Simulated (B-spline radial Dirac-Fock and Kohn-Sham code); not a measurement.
# Electron momentum distribution of Np: Compton profiles

System: the free neptunium atom, configuration [Rn] 5f4 6d2 7s1 (not the ground configuration).

Level of theory: the impulse approximation on Dirac-Fock densities; a radial atomic solver. pz is in atomic units of momentum; subshell profiles are per electron, for a selection of subshells; open shells are spread over both j values by their weights.

```csv
pz,J total,J 2s1/2,J 5f5/2,J 6s1/2,J 7s1/2
0,13.07,0.0262,0.183,0.555,1.92
0.1,12.77,0.0262,0.183,0.546,1.65
0.14,12.53,0.0262,0.183,0.538,1.42
0.2,12.11,0.0262,0.183,0.521,1.05
0.29,11.49,0.0262,0.183,0.486,0.560
0.42,10.77,0.0262,0.183,0.420,0.179
0.59,9.969,0.0262,0.183,0.323,0.0710
0.85,8.694,0.0262,0.180,0.187,0.0631
1.2,7.183,0.0261,0.169,0.0802,0.0279
1.7,5.895,0.0260,0.142,0.0458,0.00560
2.5,4.710,0.0258,0.0881,0.0378,0.00391
3.5,3.449,0.0253,0.0393,0.0121,0.00138
5,2.424,0.0244,0.00897,0.00517,0.000441
7.2,1.748,0.0226,0.00168,0.00249,0.000227
10,1.106,0.0197,0.00146,0.000628,5.36e-05
15,0.5467,0.0140,0.000651,0.000339,2.92e-05
21,0.2834,0.00796,0.000153,6.32e-05,5.37e-06
30,0.1268,0.00275,1.71e-05,4.67e-05,3.96e-06
43,0.05036,0.000760,1.06e-06,8.74e-06,< 1e-6
61,0.01924,0.000621,< 1e-6,1.78e-06,< 1e-6
87,0.007151,0.000451,< 1e-6,1.50e-06,< 1e-6
```

J(0) = 13.07. The 7s1/2 subshell gives the largest part, 15 %.

Mean momentum ⟨p⟩ by subshell (a.u.): 1s1/2 114, 2s1/2 40.4, 2p1/2 52.3, 2p3/2 41.9, 3s1/2 20.0, 3p1/2 23.8, 3p3/2 20.6, 3d3/2 24.8, 3d5/2 23.8, 4s1/2 10.7, 4p1/2 12.0, 4p3/2 10.7, 4d3/2 12.1, 4d5/2 11.7, 4f5/2 12.8, 4f7/2 12.6, 5s1/2 5.33, 5p1/2 5.74, 5p3/2 5.13, 5d3/2 5.20, 5d5/2 5.02, 5f5/2 3.76, 5f7/2 3.66, 6s1/2 2.24, 6p1/2 2.27, 6p3/2 1.93, 6d3/2 1.21, 6d5/2 1.14, 7s1/2 0.566.

Values without a named source are computed, but for edge energies of neutral atoms, which are taken from tables.
